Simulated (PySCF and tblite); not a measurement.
Results of a calculation; reference values are marked as such.
System: C8H10Si, numbered as in [SiH3:1][C:2]1=[CH:3]/[CH:4]=[CH:5]\[CH:6]=[CH:7]/[CH:8]=[CH:9]\1.

For the inversion of the 8-membered ring (2–3–4–5–6–7–8–9): electronic barrier 14.05 kcal/mol, zero-point change 0.87 kcal/mol, thermal and entropy terms at 400 K a further 0.60 kcal/mol (symmetry numbers apart). The minimum is C1, the saddle Cs. Level: PBE0/pcSseg-1 + D3(BJ) on GFN2-xTB stationary points, with GFN2-xTB thermal terms. Rate constants are transition-state-theory values, counting equivalent paths, without tunnelling. Run with tblite and PySCF.

Problem. How many equivalent paths lead out of the minimum?

Solution. 1: the symmetry number of the minimum is 1, that of the saddle displaced along its mode 1.

Problem. Work out the rate at 400 K.

Solution. ΔG‡ = 15.52 kcal/mol; k_B T/h = 8.3×10¹² s⁻¹; exp(−ΔG‡/RT) = 3.3×10⁻⁹; times 1 gives k = 2.8×10⁴ s⁻¹. Wigner's tunnelling factor for the 131i cm⁻¹ mode would be 1.01.

The run behind this (19 atoms in its input) took 89 s on one thread of Intel Xeon Platinum 8581C, with a peak memory of 0.97 GiB. The host was shared, so the time is rough.
